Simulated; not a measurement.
A set of 12 reactions (group exchange), with CCSD(T)/CBS values in kJ/mol:

```csv
reaction,ΔE
`OC[SiH](F)CF` + `OC(F)Cl` → `OC[SiH](O)F` + `FCC(F)Cl`,-153.0
`SB(Cl)Br` + `FCCl` → `SB(Cl)Cl` + `FCBr`,-8.6
`[CH3][GeH]([CH3])[Cl]` + SiH₄ → `[CH3][GeH]([CH3])[SiH3]` + HCl,74.6
`C[B](N)[GaH2]` + `[CH3][AlH][Cl]` → `[CH3][Al]([Cl])[GaH2]` + `CBN`,-46.8
`O[Si](O)(Cl)[SiH](F)Cl` + `C=CCCl` → `C=CC[SiH](F)Cl` + `O[Si](O)(Cl)Cl`,-187.7
`C=C(Cl)[SiH2][SiH3]` + `C[O][AlH][NH2]` → `[NH2][AlH][O][SiH2][SiH3]` + `C=C(C)Cl`,-182.5
`OBCl` + `OCF` → `OC(F)BCl` + H₂O,157.4
`[SiH3]C(Cl)Br` + `C[O][Ga]([SH])[O]C` → `C[O][Ga]([SH])[O][SiH3]` + `CC(Cl)Br`,-184.5
`CO[SiH2]N[SiH2]Cl` + CH₄ → `C[SiH2]N[SiH2]Cl` + CH₃OH,112.8
`C[Se]BCl` + SiH₄ → `C[Se]B[SiH3]` + HCl,86.5
`[CH3][GeH]([CH3])[Cl]` + `OC(O)(O)I` → `[CH3][GeH]([Cl])[I]` + `CC(O)(O)O`,-110.8
`CCOC(=O)CCCCl` + CH₄ → `CCOC(=O)CC` + `CCCl`,12.8
```

Isolated molecules relaxed with PBE0-D4/def2-TZVP; ΔE leaves out vibrations. CCSD(T)/CBS adds triple-zeta CCSD(T) − MP2 to the extrapolated MP2 energy (def2 sets, frozen cores). This one scheme is used for every species. Functionals use def2-TZVPP. B3LYP here is the variant with VWN-RPA as its local correlation; programs differ in this. Elements past krypton have def2 core potentials. For Br, Ga, Ge, I, Se outer-core shells are correlated without core-valence functions, which leaves a few kJ/mol of doubt a bond. Scalar relativity is left out up to krypton. Each species was taken in one conformer, which may not be the lowest.

Give the mean, mean absolute and largest difference (level minus CCSD(T)/CBS, kJ/mol) for: PBE-D4, r2SCAN-D4, PBE0-D4, B3LYP-D4, ωB97X-V, r2SCAN, PBE0, B3LYP, HF/def2-TZVPP, MP2/def2-TZVPP, SCS-MP2/def2-TZVPP, CCSD(T)/def2-TZVPP, MP2/def2-QZVPP, CCSD/CBS(def2). (Best estimate.)

Computed: 
```tsv
level	mean	mean absolute	largest
PBE-D4	6.1	11.4	25.6
r2SCAN-D4	3.4	4.8	19.8
PBE0-D4	2.7	6.5	16.1
B3LYP-D4	4.8	6.1	14.4
ωB97X-V	2.8	3.6	10.8
r2SCAN	3.3	5.1	19.6
PBE0	2.5	7.2	15.9
B3LYP	4.3	7.7	13.3
HF/def2-TZVPP	-0.3	12.0	28.2
MP2/def2-TZVPP	0.4	5.1	-12.2
SCS-MP2/def2-TZVPP	1.2	4.2	9.6
CCSD(T)/def2-TZVPP	0.8	1.3	3.8
MP2/def2-QZVPP	-0.2	4.9	-12.1
CCSD/CBS(def2)	-1.2	2.0	-6.8
```

The largest T1 diagnostic in the set is 0.014, for `C[Se]B[SiH3]` (customary mark 0.02).

CCSD(T)/CBS is a level of theory with its own doubt, and the functionals carry their triple-zeta basis error, so these figures describe this set and don't rank the functionals.

Wall times of runs on species here (2 to 20 atoms): PBE-D4/def2-TZVPP single point (44 runs), 0.25 to 8.5 s each on 2 to 4 threads, plus one NVIDIA H100 GPU for 8 of the runs; r2SCAN-D4/def2-TZVPP single point (44 runs), 0.45 to 15 s each on 2 to 4 threads, plus one NVIDIA H100 GPU for 8 of the runs; PBE0-D4/def2-TZVP relaxation (43 runs), 0.65 s to 2.3 min each on 2 to 4 threads, plus one NVIDIA H100 GPU for 9 of the runs; PBE0-D4/def2-TZVP vibrational analysis (31 runs), 0.8 s to 5.3 min each on 2 to 4 threads, plus one NVIDIA H100 GPU for one of the runs. They ran on various AMD EPYC, Arm Neoverse and Intel Xeon processors (where recorded). Some hosts and some GPUs were shared, so the times are rough. The program was a development build.
